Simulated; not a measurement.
A geometry optimisation was started from the structure below. LaH3, start shape: T-shaped.

```xyz
4

La    -0.6047     0.0000     0.0000
H     -0.6047     0.0000     2.4186
H     -0.6047     0.0000    -2.4186
H      1.8140     0.0000     0.0000
```
Charge 0, spin multiplicity 1.

Calculation: PBE-D3(BJ)/def2-TZVP with def2 ECPs, restricted.

After 8 energy evaluations the energy has fallen by 1.53 eV and the intended bonds are there, in a shape that is trigonal planar. The end point (D3h): first-order saddle, 313i cm⁻¹. The lowest imaginary mode moves mainly H2, H3, H4.
Followed downhill from there, the structure relaxes by a further 0.124 eV and now the bonds are those of the previous point, in a shape that is pyramidal, angles summing to 326° (now against before: sorted bond angles differing by up to 11°). The end point (C3v): minimum.

Final geometry:
```xyz
4

La    -0.0001     0.4037     0.0000
H     -0.9940    -0.3331     1.7219
H     -0.9940    -0.3331    -1.7219
H      1.9880    -0.3331     0.0000
```

Spin–orbit coupling is left out, which matters for heavy atoms. Bonds are judged by distance (1.2 times the sum of covalent radii, 1.32 for bridging hydrogen, 1.5 where pieces are held stiffly; atoms across a flat four-ring of two O, N, S or halogen bridges, and doubly bridged s-block atoms, are not joined).
